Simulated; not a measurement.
Mulliken charges of `C=C(Cl)[SeH]` from ωB97M-V/def2-TZVPP (PBE0-D4/def2-TZVP geometry).

```csv
atom,x (Å),y (Å),z (Å),charge (e)
C1,0.150,0.261,1.138,-0.212
C2,-0.170,0.128,-0.141,-0.044
Cl3,-1.737,0.556,-0.722,-0.050
Se4,1.101,-0.421,-1.444,0.000
H5,1.124,-0.053,1.491,0.116
H6,-0.549,0.684,1.848,0.118
H7,0.142,-1.222,-2.216,0.072
```

**Question.** By hand: the dipole of these point charges (1 e Å = 4.8032 D).

**Answer.** Σ q r = (0.138, -0.102, 0.033) e Å, of length 0.175 e Å = 0.84 D.

**Question.** How does the dipole of the full density compare? (Estimate.)

**Answer.** The calculation gave: (0.077, -0.082, 0.111) e Å, 0.76 D; the point charges give 1.11 times that, at 35° from its direction.

Point charges leave out the atoms' own dipoles, such as those of lone pairs, and Mulliken's split depends on the basis, so the two needn't agree.

Wall-clock times of runs on this molecule (7 atoms): PBE0-D4/def2-TZVPP single point, 4.2 s; PBE0-D4/def2-TZVP vibrational analysis, 2.5 min. They ran on 2 threads of Arm Neoverse V1. The hosts were shared, and the program was a development build.
